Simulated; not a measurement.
Species: He+. Configuration: 1s0.5 2s0.5 (fractional occupations, a model configuration). Method: Dirac Kohn-Sham, LDA (Slater exchange, Perdew-Wang correlation), spin-unpolarised, spherical densities, finite nucleus; Gaussian nuclear charge, rms radius 1.6755 fm; computed with a radial shooting solver on a logarithmic mesh with Libxc functionals.

X-ray form factor f0, the Fourier transform of the density (f0(0) = 1):

| sin(theta)/lambda (1/angstrom) | f0 (electrons) |
|---|---|
| 0.05 | 0.887 |
| 0.1 | 0.663 |
| 0.15 | 0.490 |
| 0.2 | 0.400 |
| 0.25 | 0.355 |
| 0.3 | 0.322 |
| 0.4 | 0.255 |
| 0.5 | 0.191 |
| 0.6 | 0.140 |
| 0.8 | 0.073 |
| 1 | 0.040 |
| 1.25 | 0.020 |
| 1.5 | 0.011 |
| 2 | 0.004 |

Cost: the calculation behind this took 0.04 s of wall time on one thread (processor not recorded).
